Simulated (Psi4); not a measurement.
AlCl$_{2}$ (SMILES [Cl][Al][Cl]), doublet, geometry from GFN2-xTB (such geometries of metal compounds can be far from the true shape), atoms displaced at random by about 0.02 Å a coordinate.

Psi4 was given this input:
```
memory 2 GB

molecule mol {
0 2
  Al   -0.004471    0.663868    0.012458
  Cl    1.847256   -0.264911    0.016865
  Cl   -1.843584   -0.234511   -0.045638
}

set basis sto-3g
set reference uks

optimize('b3lyp')
print_variables()
```

What is the computed number of basis functions (B3LYP/STO-3G (Psi4))?

27

What total energy at the end of the optimisation does B3LYP/STO-3G give?

-1149.9834 Eh

Give the dipole moment at the level B3LYP/STO-3G.

3.95 D

Predict the <S^2> from B3LYP/STO-3G.

0.752

Predict the nuclear repulsion energy from B3LYP/STO-3G.

153.7607 Eh

These values belong to the state on which the SCF converged, which isn't shown to be the lowest.
